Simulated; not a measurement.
Reaction (ligand exchange at the Si–N bond): `O/C(F)=N/[SiH3]` + `NC(N)(F)F` → `NC(F)(F)N[SiH3]` + `N=C(O)F`

Isolated molecules relaxed with PBE0-D4/def2-TZVP; ΔE leaves out vibrations. CCSD(T)/CBS is the MP2 limit (def2-TZVPP, def2-QZVPP) plus CCSD(T) − MP2 in def2-TZVPP, frozen cores. DFT in def2-TZVPP. Each species was taken in one conformer, which may not be the lowest.

`O/C(F)=N/[SiH3]`:

Z-matrix (Å, degrees):
```
Si
N 1 1.727
H 1 1.484 2 107.8
H 1 1.487 2 113.6 3 -121.2
H 1 1.484 2 107.8 3 117.7
C 2 1.240 1 130.8 3 121.3
F 6 1.329 2 126.0 1 -0.0
O 6 1.325 2 126.6 1 180.0
H 8 0.965 6 106.5 2 0.0
```

`NC(N)(F)F`:

Z-matrix (Å, degrees):
```
C
N 1 1.402
F 1 1.376 2 107.1
N 1 1.402 2 111.1 3 125.2
F 1 1.376 2 114.1 3 -113.6
H 2 1.010 1 110.6 3 175.8
H 2 1.010 1 111.1 3 52.1
H 4 1.010 1 110.6 2 -59.0
H 4 1.011 1 111.1 2 177.2
```

`NC(F)(F)N[SiH3]`:

Cartesian coordinates in Å:
```
N -0.148 0.315 1.463
C -1.004 0.312 0.344
F -1.302 1.622 0.065
F -2.239 -0.246 0.594
N -0.412 -0.357 -0.722
Si 1.307 -0.345 -0.985
H -0.070 -0.610 1.863
H -0.458 0.980 2.157
H -1.047 -0.560 -1.477
H 1.464 -0.908 -2.351
H 2.016 -1.220 -0.019
H 1.893 1.016 -0.932
```

`N=C(O)F`:

Z-matrix (Å, degrees):
```
C
O 1 1.323
F 1 1.325 2 108.5
N 1 1.249 2 125.5 3 -180.0
H 2 0.965 1 106.6 3 180.0
H 4 1.013 1 112.0 2 -180.0
```

| level | ΔE (eV) |
| --- | --- |
| PBE0-D4 | 0.06 |
| PBE | 0.09 |
| r2SCAN | 0.08 |
| PBE0 | 0.08 |
| CCSD/def2-TZVPP | 0.04 |
| SCS-MP2/def2-QZVPP | 0.06 |
| HF/CBS(def2) | 0.12 |
| MP2/CBS(def2) | 0.06 |

**Question.** What does CCSD(T)/CBS give? (Best estimate.)

**Answer.** The program gave: +0.04 eV. The listed levels differ from it by 0.02, 0.05, 0.04, 0.04, 0.00, 0.02, 0.08, 0.02 eV.

Largest T1 diagnostic among the species: 0.013.

In def2-TZVPP, CCSD(T) changes the Hartree–Fock value by −0.07 eV (the triples alone add −0.00 eV) and MP2 changes it by −0.06 eV. The D4 term adds −0.04 eV with B3LYP and −0.02 eV with PBE0; it sums over pairs of atoms, weighted by their polarisabilities, and B3LYP, whose exchange is more repulsive, gets the larger term.

B3LYP here is the variant with VWN-RPA as its local correlation; programs differ in this.

CCSD(T)/CBS has its own doubt, a few kJ/mol and more with outer-core shells, so smaller differences from it don't rank the levels.

Wall times of runs on species here (6 to 12 atoms): PBE0-D4/def2-TZVPP single point (4 runs), 1.2 to 9.6 s each on 2 to 4 threads; MP2/def2-QZVPP single point (4 runs), 6.5 to 61 s each on 2 to 4 threads; PBE0-D4/def2-TZVP relaxation (4 runs), 9.5 s to 2.5 min each on 2 to 4 threads; PBE0-D4/def2-TZVP vibrational analysis (3 runs), 36 s to 2.1 min each on 2 threads; CCSD(T)/def2-TZVPP single point (4 runs), 21 s to 7.5 min each on 2 to 4 threads. They ran on various AMD EPYC, Arm Neoverse and Intel Xeon processors. The hosts were shared, so the times are rough. The program was a development build.
